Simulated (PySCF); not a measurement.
C2H8Ge2Si.
SMILES: `C#[C][GeH2][GeH2][SiH3]`

Torsions of this conformer, `[CH:1]#[C:2][GeH2:3][GeH2:4][SiH3:5]`: C2–Ge3–Ge4–Si5 49°.

The closed-shell ground state was solved at several levels (PySCF, density fitting, gas phase). The structure is a single PBE0-D3(BJ)/def2-SVP conformer in the gas phase; no vibrational or solvent corrections. The calculation is non-relativistic and has no spin–orbit coupling, an omission that weighs most on germanium.

```tsv
level	basis functions	total energy (Eh)	HOMO (eV)	LUMO (eV)	gap (eV)	dipole (D)
wB97X-D/def2-SVPD	204	-4523.8846	-9.35	1.27	10.62	0.30
CAM-B3LYP/pcSseg-2	353	-4524.7937	-8.82	0.58	9.40	0.35
```

Problem. What might PBE0/pcSseg-1 (180 basis functions) give for the same quantities?

Solution. Total energy -4523.2499 Eh, HOMO -7.69 eV, LUMO -0.26 eV, gap 7.43 eV, dipole 0.32 D.

Problem. Over all these levels, which gives the widest orbital gap and which the narrowest?

Solution. wB97X-D/def2-SVPD (range-separated hybrid) has the widest, 10.62 eV, and PBE0/pcSseg-1 (global hybrid, 25 % exact exchange) the narrowest, 7.43 eV. Functional and basis both differ between the two, so the spread mixes both effects.

Problem. How far do the dipole and the HOMO energy spread over the levels?

Solution. The dipole runs from 0.30 to 0.35 D (mean 0.32 D) and the HOMO from -9.35 to -7.69 eV.

Note: wB97X-D ran without an empirical dispersion term, which enters the total energy and its gradient alone.

Wall-clock times with 13 atoms in the input: PBE0/pcSseg-1 NMR shielding, 25 s; CAM-B3LYP/pcSseg-2 NMR shielding, 1.9 min; TDDFT wB97X-D/def2-SVPD, 3.8 min. They ran on one thread of Arm Neoverse V1. Each time covers all that its run computed. The hosts were shared with other jobs, which can slow a run.
